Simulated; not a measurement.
Input (BHLYP/def2-TZVPD):

Input:
```yaml
crystal:
  periodic: [false, false, false]
  atoms:
    - {symbol: Ge, position_ang: [0.62336813, 1.08019113, 0.18983970]}
    - {symbol: C, position_ang: [-0.39291352, -0.74283439, -0.11213957]}
    - {symbol: C, position_ang: [-0.62987351, -1.38702285, 1.25183909]}
    - {symbol: C, position_ang: [0.50266225, -1.65389991, -0.94848295]}
    - {symbol: C, position_ang: [-1.73107671, -0.56676017, -0.82226645]}
    - {symbol: H, position_ang: [0.36974257, 1.59372065, -1.33197103]}
    - {symbol: H, position_ang: [-0.69937607, 1.84565374, 0.74514246]}
    - {symbol: H, position_ang: [-1.11289486, -2.37558052, 1.15654445]}
    - {symbol: H, position_ang: [0.31013044, -1.52742380, 1.79375669]}
    - {symbol: H, position_ang: [-1.27678294, -0.76231171, 1.87464685]}
    - {symbol: H, position_ang: [1.47569394, -1.80208370, -0.47073257]}
    - {symbol: H, position_ang: [0.68560082, -1.22473879, -1.93792700]}
    - {symbol: H, position_ang: [0.04652684, -2.64879313, -1.09601234]}
    - {symbol: H, position_ang: [-1.59624886, -0.10678876, -1.80361231]}
    - {symbol: H, position_ang: [-2.39665469, 0.08182335, -0.24856155]}
    - {symbol: H, position_ang: [-2.24630831, -1.53648944, -0.96984472]}
basis:
  gaussian:
    orbitals: def2-TZVPD
hamiltonian:
  xc: {name: BHLYP}
total_charge: -1
output: {forces: true}
```

Output:

```
Functional definition: BHLYP
integrals: 0.33 GiB planned
1937 factors; their error is unknown
mean field: 3.02 GiB planned
mean field evaluation 1: about -60839.8287 eV, gradient 4.0e1 eV
mean field evaluation 2: about -60840.7799 eV, gradient 3.5e1 eV
mean field evaluation 4: about -60843.6555 eV, gradient 2.2e0 eV
mean field evaluation 8: about -60843.6690 eV, gradient 7.3e-2 eV
mean field evaluation 16: about -60844.1251 eV, gradient 2.1e-4 eV
mean field -60844.12514229 eV, -2235.9803573499 hartree, gradient 1.8e-5 eV, S^2 0.000000; 0 other end points of the search recorded, 0 dependent functions left out
the calculation of the forces begins
reference -60844.12537323 eV, -2235.9803658369 hartree; 34, 34 occupied and 267, 267 virtual orbitals, 1937 factors
Total energy: -60844.12537323 eV, -2235.9803658369 hartree
Atom 0 at     0.623368     1.080191     0.189840 Å, force    -0.464495    -0.053413    -0.232604 eV/Å
Atom 1 at    -0.392914    -0.742834    -0.112140 Å, force     0.090478    -0.037479     0.051116 eV/Å
Atom 2 at    -0.629874    -1.387023     1.251839 Å, force    -0.008066    -0.035246     0.036482 eV/Å
Atom 3 at     0.502662    -1.653900    -0.948483 Å, force     0.021183    -0.042138    -0.020345 eV/Å
Atom 4 at    -1.731077    -0.566760    -0.822266 Å, force    -0.047094     0.015767    -0.026152 eV/Å
Atom 5 at     0.369743     1.593721    -1.331971 Å, force     0.097415    -0.031311     0.178164 eV/Å
Atom 6 at    -0.699376     1.845654     0.745142 Å, force     0.197350    -0.054860    -0.015993 eV/Å
Atom 7 at    -1.112895    -2.375581     1.156544 Å, force     0.112900     0.235756     0.023445 eV/Å
Atom 8 at     0.310130    -1.527424     1.793757 Å, force    -0.221985     0.018815    -0.122352 eV/Å
Atom 9 at    -1.276783    -0.762312     1.874647 Å, force     0.142790    -0.147327    -0.133638 eV/Å
Atom 10 at     1.475694    -1.802084    -0.470733 Å, force    -0.226660     0.019917    -0.113269 eV/Å
Atom 11 at     0.685601    -1.224739    -1.937927 Å, force    -0.038218    -0.104673     0.218028 eV/Å
Atom 12 at     0.046527    -2.648793    -1.096012 Å, force     0.108015     0.236907     0.032934 eV/Å
Atom 13 at    -1.596249    -0.106789    -1.803612 Å, force    -0.043187    -0.111816     0.213663 eV/Å
Atom 14 at    -2.396655     0.081823    -0.248562 Å, force     0.135670    -0.153962    -0.133825 eV/Å
Atom 15 at    -2.246308    -1.536489    -0.969845 Å, force     0.143905     0.245064     0.044346 eV/Å
Dipole moment:    -0.301265    -0.715985    -0.068223 e Å
```

It need not be the lowest isomer of its formula. Whether it binds its extra electron was not tested at this geometry.
